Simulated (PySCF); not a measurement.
# Ions at one geometry of [Ac(H2O)]3+

PySCF 2.14.0, RKS PBE0, Ac Stuttgart RSC 1997 with ECP60, O def2-SVP, H def2-SVP; non-relativistic Hamiltonian with scalar-relativistic core potentials where named; density fitting; no spin-orbit coupling; singlets restricted, open shells unrestricted. The geometry is relaxed for charge +3, singlet, vacuum:

```xyz
4

Ac    0.0000    0.0000   -0.0587
O     0.0000    0.0000    2.3438
H     0.7728    0.0000    2.9691
H    -0.7728    0.0000    2.9691
```

Energies count from the relaxed state; an electron taken off or put on is at rest in vacuum. Charges and spins are Mulliken's.

```csv
state,energy (eV),spin squared,charge on Ac1 (e),spin on Ac1 (e),dipole about the centre of mass (D)
"charge +3, singlet, vacuum",0.00,0.00,2.61,0.00,3.49
"charge +2, doublet, vacuum",-16.25,0.75,1.68,1.00,3.50
```

Q: What does the state charge +4, doublet, vacuum give?

A: energy (eV) 29.79, spin squared 0.75, charge on Ac1 (e) 2.87, spin on Ac1 (e) 0.00, dipole about the centre of mass (D) 12.26.

With an electron taken off (doublet) the charges change, summed by element, by Ac +0.26 e, O +0.55 e, H +0.19 e. The vertical ionisation energy is 29.79 eV, against −ε(HOMO) = 26.62 eV of the relaxed state. The level lies 3.2 eV too high, as is usual for semilocal functionals and global hybrids, which keep a self-interaction error.

With an electron put on (doublet) the charges change, summed by element, by Ac -0.93 e, O +0.00 e, H -0.07 e. The vertical electron affinity is 16.25 eV, against −ε(LUMO) = 18.16 eV of the relaxed state.

Open shells may have lower solutions than those found.

Timing: 4 timed runs behind this (inputs of 4 atoms) needed 2.4 to 27 s of wall time each, on 2 threads of AMD EPYC 7R43 (Zen 3). The hosts were shared with other jobs.
